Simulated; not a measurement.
Kinetic energies: the exact non-interacting value of the Kohn-Sham orbitals and orbital-free approximations, in hartree. Species: Xe [Xe]; Be [He] 2s2; Mo [Kr] 4d5 5s1; Rb+ [Kr]; Mn [Ar] 3d5 4s2. All-electron calculation, non-relativistic Kohn-Sham, LDA (Slater exchange, Perdew-Wang correlation), spin-polarised, spherical densities, point nucleus. Program: a radial shooting solver on a logarithmic mesh with Libxc functionals. Every spin shell is full or empty, so the densities are truly spherical. Functionals are evaluated on that one density, not self-consistently.

functional         Xe       Be       Mo      Rb+       Mn
exact         7225.10  14.3088  3970.41  2933.79  1147.21
Thomas-Fermi   6850.1   12.841   3749.0   2763.1   1071.1
TF + vW/9      7175.1   14.326   3943.1   2912.7   1138.2
TF + vW/5      7435.0   15.514   4098.4   3032.3   1191.8
APBEK          7232.1   14.322   3975.7   2937.1   1148.0
revAPBEK       7244.4   14.440   3983.5   2943.3   1151.1
Perdew 92      7175.7   14.329   3943.5   2912.9   1138.3
Thakkar        7180.4   14.356   3950.2   2919.4   1142.5
Pearson        7159.2   13.708   3931.7   2903.1   1131.8
LKT            8567.4   22.061   4784.4   3564.8   1438.0
Ernzerhof      7194.1   14.625   3955.4   2922.5   1143.2

Time and hardware: 5 timed runs behind this took 0.09 to 0.24 s of wall time each (median 0.2 s), on one thread (processor not recorded).
